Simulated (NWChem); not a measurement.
System: Al2H2Br4; SMILES of its parts [Br][AlH][Br].[Br][AlH][Br]

NWChem printed, in part:

```
             Northwest Computational Chemistry Package (NWChem) 7.3.0
             --------------------------------------------------------

 D2H symmetry detected

                             Geometry "geometry" -> ""
                             -------------------------

 Output coordinates in angstroms (scale by  1.889725989 to convert to a.u.)

  No.       Tag          Charge          X              Y              Z
 ---- ---------------- ---------- -------------- -------------- --------------
    1 Al                  13.0000     0.00000000     1.28708300     0.00000000
    2 Al                  13.0000     0.00000000    -1.28708300     0.00000000
    3 H                    1.0000     0.00000000     0.00000000     1.16445500
    4 Br                  35.0000     1.98505400     2.31943700     0.00000000
    5 Br                  35.0000    -1.98505400     2.31943700     0.00000000
    6 H                    1.0000     0.00000000     0.00000000    -1.16445500
    7 Br                  35.0000     1.98505400    -2.31943700     0.00000000
    8 Br                  35.0000    -1.98505400    -2.31943700     0.00000000

 Effective nuclear repulsion energy (a.u.)    1578.9451203928

      Symmetry information
      --------------------

 Group name             D2h
 Group number             26
 Group order               8
 No. of unique centers     3

                                 NWChem DFT Module
                                 -----------------

 Summary of "ao basis" -> "ao basis" (spherical)
 ------------------------------------------------------------------------------
       Tag                 Description            Shells   Functions and Types
 ---------------- ------------------------------  ------  ---------------------
 Al                          sto-3g                  5        9   3s2p
 H                           sto-3g                  1        1   1s
 Br                          sto-3g                  8       18   4s3p1d

      Symmetry analysis of basis
      --------------------------

        ag         19
        au          5
        b1g        15
        b1u         8
        b2g         5
        b2u        18
        b3g         7
        b3u        15

            General Information
            -------------------
          SCF calculation type: DFT
          Wavefunction type:  closed shell.
          No. of atoms     :     8
          No. of electrons :   168
           Alpha electrons :    84
            Beta electrons :    84
          Charge           :     0
          Spin multiplicity:     1
          Use of symmetry is: on ; symmetry adaption is: on
          Maximum number of iterations: 150
          AO basis - number of functions:    92
                     number of shells:    44
          Convergence on energy requested:  1.00D-06
          Convergence on density requested:  1.00D-05
          Convergence on gradient requested:  5.00D-04

              XC Information
              --------------
                         PBE0 Method XC Functional
                     Hartree-Fock (Exact) Exchange  0.250
          PerdewBurkeErnzerhof Exchange Functional  0.750
            Perdew 1991 LDA Correlation Functional  1.000 local
           PerdewBurkeErnz. Correlation Functional  1.000 non-local

             Grid Information
             ----------------
          Grid used for XC integration:  medium
          Radial quadrature: Mura-Knowles
          Angular quadrature: Lebedev.
          Tag              B.-S. Rad. Rad. Pts. Rad. Cut. Ang. Pts.
          ---              ---------- --------- --------- ---------
          Al                  1.25       88          10.0       590
          H                   0.35       45           8.0       434
          Br                  1.15      112          11.0       590
          Grid pruning is: on
          Number of quadrature shells:   245
          Spatial weights used:  Erf1

      Superposition of Atomic Density Guess
      -------------------------------------

 Sum of atomic energies:      -10657.24655467

      Non-variational initial energy
      ------------------------------

 Total energy =  -10657.064575
 1-e energy   =  -18080.810182
 2-e energy   =    5844.800487
 HOMO         =      -0.172828
 LUMO         =       0.176806

      Symmetry analysis of molecular orbitals - initial
      -------------------------------------------------

 !! scf_movecs_sym_adapt:    6 vectors were symmetry contaminated

  Symmetry fudging
  Numbering of irreducible representations:

     1 ag          2 au          3 b1g         4 b1u         5 b2g
     6 b2u         7 b3g         8 b3u

  Orbital symmetries:

     1 ag          2 b2u         3 b1g         4 b3u         5 b1g
     6 ag          7 b2u         8 b3u         9 b1g        10 ag
    11 b2u        12 b3u        13 b1u        14 b3g        15 b2u
    16 ag         17 b1g        18 b3u        19 au         20 b2g
    21 b2u        22 ag         23 ag         24 b2u        25 b1g
    26 b3u        27 ag         28 b2u        29 b1g        30 b3u
    31 b1u        32 b3g        33 b2u        34 ag         35 b1g
    36 b3u        37 au         38 b2g        39 ag         40 b2u
    41 ag         42 b1g        43 b3u        44 b2u        45 b1u
    46 b3g        47 b1g        48 ag         49 b2u        50 b3u
    51 b1u        52 b3g        53 b2u        54 ag         55 b3u
    56 b1g        57 b2g        58 au         59 b1u        60 b2u
    61 ag         62 b3g        63 b3u        64 b1g        65 au
    66 b2g        67 ag         68 b2u        69 b3u        70 b1g
    71 ag         72 b2u        73 b3u        74 b1g        75 ag
    76 b1u        77 b3g        78 b2u        79 b2g        80 au
    81 b3u        82 b1g        83 ag         84 b1u        85 b2u
    86 ag         87 b3g        88 b3u        89 ag         90 b1u
    91 b2u        92 b1g

     ---------------------------------------------
      Total Density - Mulliken Population Analysis
     ---------------------------------------------

    Atom       Charge   Shell Charges
 -----------   ------   -------------------------------------------------------
    1 Al  13    11.54   2.00  1.98  5.76  0.87  0.93
    2 Al  13    11.54   2.00  1.98  5.76  0.87  0.93
    3 H    1     1.30   1.30
    4 Br  35    35.58   2.00  2.00  6.00  2.00  5.99  1.96  5.63 10.00
    5 Br  35    35.58   2.00  2.00  6.00  2.00  5.99  1.96  5.63 10.00
    6 H    1     1.30   1.30
    7 Br  35    35.58   2.00  2.00  6.00  2.00  5.99  1.96  5.63 10.00
    8 Br  35    35.58   2.00  2.00  6.00  2.00  5.99  1.96  5.63 10.00

 !! scf_movecs_sym_adapt:    2 vectors were symmetry contaminated

  Symmetry fudging

   convergence    iter        energy       DeltaE   RMS-Dens  Diis-err
 ---------------- ----- ----------------- --------- --------- ---------
 d= 0,ls=0.0,diis     1 -10663.2226444974 -1.22D+04  3.19D-02  7.25D-01
 d= 0,ls=0.0,diis     2 -10663.2231723020 -5.28D-04  1.64D-02  9.69D-01
 d= 0,ls=0.0,diis     3 -10663.4352329325 -2.12D-01  5.09D-04  8.93D-04
 d= 0,ls=0.0,diis     4 -10663.4354402365 -2.07D-04  7.98D-05  1.53D-05
 d= 0,ls=0.0,diis     5 -10663.4354444232 -4.19D-06  1.57D-05  6.82D-07
 d= 0,ls=0.0,diis     6 -10663.4354446132 -1.90D-07  1.43D-06  2.05D-09

         Total DFT energy =   -10663.435444613224
      One electron energy =   -18074.696031493131
           Coulomb energy =     6237.413181650820
    Exchange-Corr. energy =     -405.097715163664
 Nuclear repulsion energy =     1578.945120392750

 Numeric. integr. density =      168.000007685265

                  Occupations of the irreducible representations
                  ----------------------------------------------

                     irrep           alpha         beta
                     --------     --------     --------
                     ag               17.0         17.0
                     au                5.0          5.0
                     b1g              14.0         14.0
                     b1u               7.0          7.0
                     b2g               5.0          5.0
                     b2u              16.0         16.0
                     b3g               6.0          6.0
                     b3u              14.0         14.0

                       DFT Final Molecular Orbital Analysis
                       ------------------------------------

 Vector   82  Occ=2.000000D+00  E=-2.079700D-01  Symmetry=b3u
              MO Center=  2.3D-16,  1.6D-13, -6.8D-29, r^2= 1.0D+01
   Bfn.  Coefficient  Atom+Function         Bfn.  Coefficient  Atom+Function
  ----- ------------  ---------------      ----- ------------  ---------------
    31      0.391966  4 Br py                49     -0.391966  5 Br py
    68     -0.391966  7 Br py                86      0.391966  8 Br py
    30     -0.332131  4 Br px                48     -0.332131  5 Br px
    67     -0.332131  7 Br px                85     -0.332131  8 Br px
    27     -0.119656  4 Br py                45      0.119656  5 Br py

 Vector   83  Occ=2.000000D+00  E=-2.073216D-01  Symmetry=b1u
              MO Center=  5.3D-16, -1.7D-15, -1.5D-16, r^2= 9.7D+00
   Bfn.  Coefficient  Atom+Function         Bfn.  Coefficient  Atom+Function
  ----- ------------  ---------------      ----- ------------  ---------------
    32      0.490858  4 Br pz                50      0.490858  5 Br pz
    69      0.490858  7 Br pz                87      0.490858  8 Br pz
    19     -0.228498  3 H  s                 56      0.228498  6 H  s
    28     -0.149672  4 Br pz                46     -0.149672  5 Br pz
    65     -0.149672  7 Br pz                83     -0.149672  8 Br pz

[...]
```

Level: PBE0/STO-3G. Structure relaxed at the PBE0/def2-SVP level. Not confirmed as a minimum by frequencies.

Question: Reconstruct the input file.

Answer: Several could match; the one computed here: the input that was run:
```
start job
memory heap 200 mb stack 900 mb global 1100 mb
geometry units angstroms noautoz
  Al     0.000000     1.287083     0.000000
  Al     0.000000    -1.287083     0.000000
  H      0.000000     0.000000     1.164455
  Br     1.985054     2.319437     0.000000
  Br    -1.985054     2.319437     0.000000
  H      0.000000     0.000000    -1.164455
  Br     1.985054    -2.319437     0.000000
  Br    -1.985054    -2.319437     0.000000
end
basis spherical
  Al library sto-3g
  H library sto-3g
  Br library sto-3g
end
dft
  xc pbe0
  iterations 150
  mulliken
end
task dft energy
```
